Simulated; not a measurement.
Results of a calculation; reference values are marked as such.
All-electron atom: Fl in [Rn] 5f14 6d10 7s2 7p2 (a chosen configuration; the ground configuration is not known).

Level of theory: scalar-relativistic Kohn-Sham, r2SCAN, spin-polarised, spherical densities, finite nucleus; open shells are filled with parallel spins first (spin-orbit coupling, left out, can overturn this in heavy ions); meta-GGA in the generalised Kohn-Sham scheme; Fermi nuclear charge, rms radius 6.1 fm (estimated from 0.836 A^(1/3) + 0.57 fm); hard spherical wall at 6 bohr (a radial shooting solver on a logarithmic mesh with Libxc functionals).

Energy parts (hartree):
| part | energy |
|---|---|
| total | -49237.2563 |
| kinetic | 66244.8166 |
| electron-nucleus | -132188.4380 |
| Hartree | 17412.0581 |
| exchange-correlation | -705.6929 |

Orbitals (lengths in bohr, moments of r in powers of bohr; r(max) is where P^2 peaks):
orbital,occ.,eigenvalue (hartree),<r>,r(max),<1/r>
1s up,1,-7424.284,0.009467,0.005005,196.4
1s down,1,-7424.283,0.009467,0.005005,196.4
2s up,1,-1526.909,0.03978,0.03306,46.36
2s down,1,-1526.909,0.03978,0.03306,46.36
2p up,3,-1131.544,0.04059,0.03107,32.17
2p down,3,-1131.544,0.04059,0.03107,32.17
3s up,1,-411.8438,0.1041,0.09611,16.42
3s down,1,-411.8435,0.1041,0.09611,16.42
3p up,3,-306.4547,0.1145,0.1053,12.61
3p down,3,-306.4544,0.1145,0.1053,12.61
3d up,5,-244.7407,0.1060,0.08761,11.29
3d down,5,-244.7405,0.1060,0.08761,11.29
4s up,1,-119.0965,0.2221,0.2134,7.154
4s down,1,-119.0960,0.2221,0.2134,7.154
4p up,3,-84.97881,0.2507,0.2403,5.751
4p down,3,-84.97839,0.2507,0.2404,5.751
4d up,5,-61.42347,0.2593,0.2434,5.127
4d down,5,-61.42304,0.2593,0.2434,5.127
4f up,7,-39.92051,0.2458,0.2051,4.754
4f down,7,-39.92010,0.2458,0.2051,4.754
5s up,1,-31.49687,0.4385,0.4253,3.376
5s down,1,-31.49561,0.4385,0.4253,3.376
5p up,3,-20.17794,0.5088,0.4891,2.743
5p down,3,-20.17705,0.5088,0.4891,2.743
5d up,5,-11.52194,0.5720,0.5368,2.350
5d down,5,-11.52087,0.5719,0.5368,2.350
5f up,7,-3.61361,0.6724,0.5875,1.926
5f down,7,-3.61202,0.6724,0.5874,1.926
6s up,1,-5.98901,0.8859,0.8368,1.558
6s down,1,-5.98575,0.8862,0.8368,1.558
6p up,3,-2.85471,1.109,1.016,1.192
6p down,3,-2.85463,1.109,1.017,1.191
6d up,5,-0.59735,1.561,1.294,0.8329
6d down,5,-0.58907,1.534,1.292,0.8437
6f up,0,0.44510,3.514,3.655,0.3198
6f down,0,0.49373,3.595,3.858,0.3127
7s up,1,-0.55706,2.209,1.910,0.5806
7s down,1,-0.51274,2.132,1.875,0.6039
7p up,2,-0.08307,3.036,2.776,0.3991
7p down,0,0.00238,3.003,2.704,0.4075
7d up,0,0.29997,3.640,3.806,0.3420
7d down,0,0.36162,3.741,3.936,0.3239

The highest occupied level is 7p up at -2.261 eV. Summed over all electrons, <r^2> = 84.13 bohr^2, which gives a Langevin (diamagnetic) susceptibility term of -66.6 x 10^-6 cm^3/mol. Spin moment in Bohr magnetons: 2. The spin density at the nucleus is -270.4 e/bohr^3 (1s -4.9, 2s 3.2, 3s 2.0, 4s 0.7, 5s 2.3, 6s 8.4, 7s -282.0).

The run behind this took 0.27 s on one thread (processor not recorded).
